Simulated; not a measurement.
`[SiH3][O][Cd][O][SiH3]` + `C[CH2][SnH3]` → `C[CH]([SiH3])[SnH3]` + `[OH][Cd][O][SiH3]`  (formal exchange of groups at the Si–O bond)

Calculated with an electronic-structure code (gas phase, PBE0-D4/def2-TZVP geometries, no zero-point term in ΔE). CCSD(T)/CBS is the MP2 limit (def2-TZVPP, def2-QZVPP) plus CCSD(T) − MP2 in def2-TZVPP, frozen cores. Functionals use def2-TZVPP. B3LYP here is the variant with VWN-RPA as its local correlation; programs differ in this. def2 core potentials past Kr. For Cd, Sn outer-core shells are correlated without core-valence functions, which leaves a few kJ/mol of doubt a bond. One conformer a species, not always the lowest.

CCSD(T)/CBS gives +1.06 eV.

Problem. Another level gave +1.19 eV. Which?
A. PBE-D4/def2-TZVPP
B. PBE/def2-TZVPP
C. B3LYP/def2-TZVPP
D. r2SCAN/def2-TZVPP

Solution. C. B3LYP 1.19, r2SCAN 1.09, PBE 0.97, PBE-D4 0.92 eV.

Largest T1 diagnostic among the species: 0.016.

The D4 term adds −0.08 eV with B3LYP and −0.04 eV with PBE0; it sums over pairs of atoms, weighted by their polarisabilities, and B3LYP, whose exchange is more repulsive, gets the larger term. In def2-TZVPP, CCSD(T) changes the Hartree–Fock value by −0.35 eV (the triples alone add −0.05 eV) and MP2 changes it by −0.37 eV. From PBE to PBE0 (25 % exact exchange), in def2-TZVPP and without D4, ΔE moves by +0.08 eV.

CCSD(T)/CBS has its own doubt, a few kJ/mol and more with outer-core shells, so smaller differences from it don't rank the levels.

Wall times of runs on species here (8 to 14 atoms): PBE0-D4/def2-TZVPP single point (4 runs), 1.6 to 3 s each on 2 to 4 threads, plus one NVIDIA H100 GPU for 2 of the runs; PBE0-D4/def2-TZVP vibrational analysis (3 runs), 83 s to 2 min each on 2 to 4 threads, plus one NVIDIA H100 GPU for one of the runs. They ran on various AMD EPYC and Arm Neoverse processors. The hosts and some GPUs were shared, so the times are rough. The program was a development build.
